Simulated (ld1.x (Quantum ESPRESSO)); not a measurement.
## Pseudopotential generation for Po (Z = 84): TM, PBE, fully relativistic.

```
Element                 : polonium
Generator               : ld1.x (Quantum ESPRESSO) 7.5
Type                    : norm-conserving Troullier–Martins (Kleinman–Bylander form)
Functional              : PBE
Relativity              : fully relativistic
Frozen core             : [Kr] 4d10 4f14
Valence charge          : 24
Reference configuration : 5s2 5p6 5d10 6s1.5 6p4.5
Partial waves           : 5s (bound): rc 1.30 bohr; 5d (bound): rc 1.95 bohr; 5p (bound): rc 1.50 bohr
Local potential         : the p channel
Core correction         : none
```

Open shells are filled in proportion to 2j + 1 (rel_dist='average').

Occupied shells without a wave of their own: 6p, 6s. They enter only through the test configuration that unscreens the potential.

Poles of the logarithmic derivatives, all-electron (AE) and pseudo (PS). s: poles at -12.6, 1.5 (AE) and -12.7, 2.1 (PS) Ry. p1/2: poles at -9.3, 3.2 (AE) and -7.9, 3.0 (PS) Ry. p3/2: poles at -7.3, 4.4 (AE) and -7.9, 3.0 (PS) Ry. d3/2: poles at -2.3 (AE) and -2.4, 0.3 (PS) Ry. d5/2: poles at -2.0 (AE) and -2.0 (PS) Ry. Test radius 2.15 bohr.

- Configuration tests: 1 of 7 tests not solved or not reliable

An occupied level of the Bessel-basis test differs from the generator's by 5.35 Ry, so cutoffs and ghosts were not judged. The potential misses its own reference levels by up to 18.8 eV, so it is not fit for use.

The calculation behind this took 6 s of wall time on one thread (processor not recorded).
